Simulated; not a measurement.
propyne (C3H4), singlet, geometry from GFN2-xTB; MP2/3-21G.

A correct input:

Here is a job for the program.
Input:
```yaml
crystal:
  periodic: [false, false, false]
  atoms:
    - {symbol: C, position_ang: [0.00251601, -0.00427449, 0.21384286]}
    - {symbol: C, position_ang: [-0.01028846, -0.01351722, 1.40987627]}
    - {symbol: C, position_ang: [0.00901665, 0.01179166, -1.23156806]}
    - {symbol: H, position_ang: [-0.03481017, -0.01436157, 2.45813969]}
    - {symbol: H, position_ang: [-0.01568984, 1.04063331, -1.59024389]}
    - {symbol: H, position_ang: [0.90833899, -0.47377787, -1.60942938]}
    - {symbol: H, position_ang: [-0.86530420, -0.51649354, -1.61137288]}
basis:
  gaussian:
    orbitals: 3-21G.json
magnetization: {spin_polarized: false}
correlation: {method: mp2}
```
The basis file holds 3-21G in the JSON format of the Basis Set Exchange.

It converges to -115.49370 Eh.

Edit:
```diff
 crystal:
-  periodic: [false, false, false]
   atoms:
```

Problem. What does the program do after this edit?

Solution. periodic was left out. The program stops before any SCF cycle: `Error: YAML parse error: error: line 2 column 3: crystal: missing field 'lattice' (a structure is typed as 'lattice' and 'atoms', a molecule's as 'atoms' in Å alone, or read from a run's directory, 'checkpoint')`.

Edit:
```diff
   atoms:
-    - {symbol: C, position_ang: [0.00251601, -0.00427449, 0.21384286]}
+    - {symbol: C, position: [0.00251601, -0.00427449, 0.21384286]}
```

Problem. What happens when this is run?

Solution. position was typed without its unit. The program stops before any SCF cycle: `Error: invalid value for 'crystal.atoms': an atom of a molecule in open space has symbol and position_ang alone`.

Edit:
Input:
```diff
   atoms:
-    - {symbol: C, position_ang: [0.00251601, -0.00427449, 0.21384286]}
-    - {symbol: C, position_ang: [-0.01028846, -0.01351722, 1.40987627]}
-    - {symbol: C, position_ang: [0.00901665, 0.01179166, -1.23156806]}
-    - {symbol: H, position_ang: [-0.03481017, -0.01436157, 2.45813969]}
-    - {symbol: H, position_ang: [-0.01568984, 1.04063331, -1.59024389]}
-    - {symbol: H, position_ang: [0.90833899, -0.47377787, -1.60942938]}
-    - {symbol: H, position_ang: [-0.86530420, -0.51649354, -1.61137288]}
+    - {symbol: C, position_ang: [0.00475457, -0.00807762, 0.40410444]}
+    - {symbol: C, position_ang: [-0.01944237, -0.02554384, 2.66428002]}
+    - {symbol: C, position_ang: [0.01703900, 0.02228301, -2.32732634]}
+    - {symbol: H, position_ang: [-0.06578169, -0.02713943, 4.64521079]}
+    - {symbol: H, position_ang: [-0.02964950, 1.96651195, -3.00512542]}
+    - {symbol: H, position_ang: [1.71651192, -0.89531042, -3.04138075]}
+    - {symbol: H, position_ang: [-1.63518795, -0.97603134, -3.04505343]}
 basis:
```

Problem. What does the program do after this edit?

Solution. Coordinates in bohr were typed under position_ang. The run ends without an error, but with the wrong result: -114.49398 Eh against -115.49370 Eh for the correct input (627.3 kcal/mol).

Edit:
```diff
 correlation: {method: mp2}
+scf:
+  occupations: {method: fixed}
```

Problem. What does the program do after this edit?

Solution. A plane-wave key was typed in a Gaussian-basis run. The program stops before any SCF cycle: `Error: invalid value for 'basis.gaussian': such a run doesn't read scf.occupations; remove what it names`.
